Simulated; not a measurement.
Ionisation ladder of californium, from Cf to Cf21+. Each ion is in the ground configuration listed by NIST, and IE = E(next ion) - E(this ion). Method: non-relativistic Kohn-Sham, LDA (Slater exchange, Perdew-Wang correlation), spin-unpolarised, spherical densities, point nucleus; relativity is left out, which matters for an element this heavy; computed with a radial shooting solver on a logarithmic mesh with Libxc functionals.

Cf: configuration [Rn] 5f10 7s2; IE, Delta-SCF (eV) 5.667; -e(HOMO) (eV) 3.422; HOMO 7s; <r> HOMO (bohr) 4.61; IE, NIST (eV) 6.282; kind exp.; error (eV) -0.615
Cf+: configuration [Rn] 5f10 7s1; IE, Delta-SCF (eV) 10.395; -e(HOMO) (eV) 8.003; HOMO 7s; <r> HOMO (bohr) 4.18; IE, NIST (eV) 12.0; kind semi-emp.; error (eV) -1.605
Cf2+: configuration [Rn] 5f10; IE, Delta-SCF (eV) 32.837; -e(HOMO) (eV) 25.070; HOMO 5f; <r> HOMO (bohr) 1.08; IE, NIST (eV) 22.4; kind semi-emp.; error (eV) +10.437
Cf3+: configuration [Rn] 5f9; IE, Delta-SCF (eV) 49.296; -e(HOMO) (eV) 40.846; HOMO 5f; <r> HOMO (bohr) 1.04; IE, NIST (eV) 37.7; kind semi-emp.; error (eV) +11.596
Cf4+: configuration [Rn] 5f8; IE, Delta-SCF (eV) 66.993; -e(HOMO) (eV) 57.952; HOMO 5f; <r> HOMO (bohr) 1.01; IE, NIST (eV) 52; kind theory; error (eV) +15.093
Cf5+: configuration [Rn] 5f7; IE, Delta-SCF (eV) 85.784; -e(HOMO) (eV) 76.215; HOMO 5f; <r> HOMO (bohr) 0.983; IE, NIST (eV) 75; kind theory; error (eV) +10.784
Cf6+: configuration [Rn] 5f6; IE, Delta-SCF (eV) 105.57; -e(HOMO) (eV) 92.338; HOMO 6p; <r> HOMO (bohr) 1.54; IE, NIST (eV) 91; kind theory; error (eV) +14.6
Cf7+: configuration [Rn] 5f5; IE, Delta-SCF (eV) 126.26; -e(HOMO) (eV) 108.42; HOMO 6p; <r> HOMO (bohr) 1.50; IE, NIST (eV) 113; kind theory; error (eV) +13.4
Cf8+: configuration [Rn] 5f4; IE, Delta-SCF (eV) 102.88; -e(HOMO) (eV) 125.12; HOMO 6p; <r> HOMO (bohr) 1.46; IE, NIST (eV) 133; kind theory; error (eV) -30.1
Cf9+: configuration [Hg] 5f7 6p2; IE, Delta-SCF (eV) 151.41; -e(HOMO) (eV) 134.28; HOMO 6p; <r> HOMO (bohr) 1.48; IE, NIST (eV) 152; kind theory; error (eV) -0.6
Cf10+: configuration [Hg] 5f6 6p2; IE, Delta-SCF (eV) 173.59; -e(HOMO) (eV) 151.60; HOMO 6p; <r> HOMO (bohr) 1.44; IE, NIST (eV) 178; kind theory; error (eV) -4.4
Cf11+: configuration [Hg] 5f5 6p2; IE, Delta-SCF (eV) 196.56; -e(HOMO) (eV) 169.47; HOMO 6p; <r> HOMO (bohr) 1.41; IE, NIST (eV) 201; kind theory; error (eV) -4.4
Cf12+: configuration [Hg] 5f4 6p2; IE, Delta-SCF (eV) 220.26; -e(HOMO) (eV) 187.87; HOMO 6p; <r> HOMO (bohr) 1.38; IE, NIST (eV) 225; kind theory; error (eV) -4.7
Cf13+: configuration [Hg] 5f3 6p2; IE, Delta-SCF (eV) 215.11; -e(HOMO) (eV) 206.78; HOMO 6p; <r> HOMO (bohr) 1.35; IE, NIST (eV) 247; kind theory; error (eV) -31.9
Cf14+: configuration [Hg] 5f3 6p1; IE, Delta-SCF (eV) 231.90; -e(HOMO) (eV) 223.48; HOMO 6p; <r> HOMO (bohr) 1.33; IE, NIST (eV) 265; kind theory; error (eV) -33.1
Cf15+: configuration [Hg] 5f3; IE, Delta-SCF (eV) 284.17; -e(HOMO) (eV) 263.57; HOMO 6s; <r> HOMO (bohr) 1.25; IE, NIST (eV) 286; kind theory; error (eV) -1.8
Cf16+: configuration [Hg] 5f2; IE, Delta-SCF (eV) 310.19; -e(HOMO) (eV) 284.29; HOMO 6s; <r> HOMO (bohr) 1.23; IE, NIST (eV) 310; kind theory; error (eV) +0.2
Cf17+: configuration [Hg] 5f1; IE, Delta-SCF (eV) 336.83; -e(HOMO) (eV) 305.45; HOMO 6s; <r> HOMO (bohr) 1.22; IE, NIST (eV) 334; kind theory; error (eV) +2.8
Cf18+: configuration [Hg]; IE, Delta-SCF (eV) 336.38; -e(HOMO) (eV) 327.03; HOMO 6s; <r> HOMO (bohr) 1.20; IE, NIST (eV) 368; kind theory; error (eV) -31.6
Cf19+: configuration [Xe] 4f14 5d10 6s1; IE, Delta-SCF (eV) 354.96; -e(HOMO) (eV) 345.72; HOMO 6s; <r> HOMO (bohr) 1.18; IE, NIST (eV) 390; kind theory; error (eV) -35.0
Cf20+: configuration [Xe] 4f14 5d10; IE, Delta-SCF (eV) 545.62; -e(HOMO) (eV) 530.12; HOMO 5d; <r> HOMO (bohr) 0.718; IE, NIST (eV) 536; kind theory; error (eV) +9.6
Cf21+: configuration [Xe] 4f14 5d9; IE, Delta-SCF (eV) 576.88; -e(HOMO) (eV) 561.18; HOMO 5d; <r> HOMO (bohr) 0.712; IE, NIST (eV) 566; kind theory; error (eV) +10.9

Reference values: NIST Atomic Spectra Database (exp. = measured, semi-emp. = semi-empirical, theory = theoretical value adopted there). Errors are taken from the NIST values before rounding. The ionisation energy per charge of the ion left behind rises most, in proportion, at Cf2+ ([Rn] 5f10), from 5.198 to 10.946 eV. Against the entries that are not theoretical the mean signed error is +13.5 % and the largest +46.6 %. Relativity is left out here, which matters for elements this heavy. Spin polarisation and multiplet splitting are left out, so open shells lie too high by an amount that depends on their filling. Where the value falls from one ion to the next, the NIST configurations are not the lowest of this model.

Beside tabulated values, note that spin-unpolarised runs miss the spin-polarisation part of the exchange energy of open shells.

Timing: 23 timed runs behind this took 0.11 to 0.16 s of wall time each (median 0.14 s), on one thread (processor not recorded).
